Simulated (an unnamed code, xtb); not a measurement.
# C3H8ClFSi: 3 structures ranked

3 gas-phase structures of C3H8ClFSi, from a drawn sample of its isomers (lower ones may exist). Each was relaxed with GFN2-xTB; where two conformers were screened, the lower at r2SCAN-D4/def2-SVP is listed:

A. `CC[Si@](C)(F)Cl`, a singlet
B. `C[C@H](Cl)C[SiH2]F`, a singlet
C. `C[C@H](F)C[SiH2]Cl`, a singlet

Question: Estimate their order in r2SCAN-D4/def2-SVP energy at these geometries, lowest first.

Answer: Calculated order at r2SCAN-D4/def2-SVP: A (0.0), B (49.7), C (56.2) kcal/mol.

Energies above the lowest of each column, in kcal/mol; the last columns are at B3LYP-D3(BJ)/def2-SVP geometries:

```
structure  GFN2-xTB  HF/STO-3G  r2SCAN-D4/def2-SVP  B3LYP-D3(BJ)/def2-SVP  CCSD(T)/def2-SVP + ΔMP2/def2-TZVPP
        A       0.0        0.0                 0.0                    0.0                                 0.0
        B      13.8       52.6                49.7                   48.0                                49.3
        C      26.5       31.1                56.2                   54.7                                60.9
```

Every level run on A puts it lowest or level with the lowest. Flexible structures stand in one conformer each, not always the lowest. The ΔMP2 step shifts differences by up to 6.6 kcal/mol, which makes them less sure. ΔMP2 is the change of the MP2 energy from the smaller to the larger basis.

Programs: unnamed code, xtb 6.7.1.

Wall times with 14 atoms in the input: unnamed code (15 runs), 0.16 to 26 s each. They ran on 4 threads of Arm Neoverse V1. The hosts were shared, so the times are rough. The unnamed code was a development build.
